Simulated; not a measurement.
**Redistribution: CHBr2I + CH3I → CHBrI2 + CH3Br**

Species: CHBr2I (dibromoiodomethane) `BrC(Br)I`, singlet; CH3I (methyl iodide) `CI`, singlet; CHBrI2 (bromodiiodomethane) `BrC(I)I`, singlet; CH3Br (bromomethane) `CBr`, singlet. The partners trade Br for I; both sit on C, so the bond types are kept.

Shapes, held fixed at every level: PBE0-D4/def2-TZVP. Programs: an electronic-structure code. The zero-point and thermal change to 298 K, harmonic and unscaled (PBE0-D4/def2-TZVP), is +0.6 kJ/mol.

| level | kind | ΔH(298 K) (kJ/mol) | less CCSD(T)/def2-TZVPP | core time (sum over the molecules) |
| --- | --- | --- | --- | --- |
| HF/def2-TZVPP | Hartree–Fock | +2.6 | +0.9 | – |
| SPW92/def2-TZVPP | LDA | +4.2 | +2.5 | 17 s |
| PBE-D4/def2-TZVPP | GGA | +2.4 | +0.7 | 29 s |
| B3LYP-D4/def2-TZVPP | global hybrid | +1.3 | -0.4 | 55 s |
| PBE0-D4/def2-TZVPP | global hybrid | +2.1 | +0.4 | 36 s |
| CCSD(T)/def2-SVP | coupled cluster or CI | +2.7 | +1.0 | 77 s |
| CCSD/def2-SVP | coupled cluster or CI | +2.6 | +0.9 | – |
| CCSD(T)/def2-TZVPP | coupled cluster or CI | +1.7 | 0.0 | 22 min |

The highest level, CCSD(T)/def2-TZVPP, gives ΔH(298 K) = +1.7 kJ/mol; the levels span +1.3 to +4.2. That is about zero within the method's error. The column of differences is taken from that level and isn't an error. No measured value is set beside it here. For atoms past krypton def2 sets carry core potentials with scalar relativity. Relativity is left out for Br. Outer-core shells of Br, I are correlated in most correlated rows, in sets that cover them unevenly. Core time is wall time times threads, on shared x86 and Arm servers, and rough.

Time and hardware: 28 timed runs behind this (inputs of 5 atoms) took 0.5 s to 4.8 min of wall time each (median 3 s), on 2 to 4 threads of Arm Neoverse V1 or Arm Neoverse V2 (where recorded). For example: PBE-D4/def2-TZVPP single point (4 runs), 0.65 to 3.7 s each; PBE0-D4/def2-TZVP vibrational analysis (4 runs), 15 s to 2.7 min each. This isn't a like-for-like benchmark. Some hosts were shared, and the program was a development build.
